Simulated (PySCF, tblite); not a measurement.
## Na+ and ethanol

A gas-phase complex of Na+ and ethanol; charge +1, singlet. The structure comes from a short search (6 tight-binding starts) and was relaxed by PBE0-D3(BJ)/def2-SVPD; another way of binding may lie lower. No frequency run checks that it is a minimum.

Parts: 1 = Na+ ([Na+]), atoms 1, charge +1; 2 = ethanol (CCO), atoms 2–10.

```tsv
atom	part	x (Å)	y (Å)	z (Å)
Na1	1	0.317	1.753	-1.109
C2	2	2.984	1.165	0.011
C3	2	3.013	2.665	0.163
O4	2	1.773	3.191	-0.336
H5	2	2.174	0.713	0.609
H6	2	3.919	0.726	0.380
H7	2	2.899	0.866	-1.047
H8	2	3.849	3.096	-0.408
H9	2	3.131	2.946	1.219
H10	2	1.764	4.149	-0.246
```

```
 contact  kind (by geometry)  distance (Å)  angle (°)
Na1···O4         ion contact         2.188          -
```

Interaction energies are complex less parts, with the parts frozen as they stand in it; counterpoise-corrected, in kcal/mol (PySCF).

Question: Give the interaction energy at each level run.

Answer: 
```
                  level  interaction  superposition error removed
wB97M-D3(BJ)/def2-TZVPD       -29.28                        -0.12
 PBE0-D3(BJ)/def2-TZVPD       -29.61                        -0.14
```

Question: What holds them together? Decompose the wB97M-D3(BJ)/def2-TZVPD energy: frozen parts, their antisymmetrised product, then relaxation.

Answer: electrostatic -27.0, Pauli repulsion +10.8, orbital relaxation -11.9, dispersion correction -1.3 kcal/mol, which sum to the value before the counterpoise correction; the Pauli term holds the exchange-correlation of the frozen density too. Of the attraction, 67 % is electrostatic, 30 % is orbital relaxation, 3 % is dispersion correction.

The parts were also relaxed and run alone, at the levels used for the complex: shieldings by PBE0/pcSseg-2.

Question: What does binding change?

Answer: 
```csv
property,alone,in the complex,change
shielding of Na1 (ppm),623.7,596.3,-27.3
shielding of O4 (ppm),282.1,303.1,+21.0
```

The 3 runs behind this took 2.8 min in all, one thread each of Arm Neoverse N1 on a shared host, launched as `OMP_NUM_THREADS=1 python cluster_run.py task.json out`.
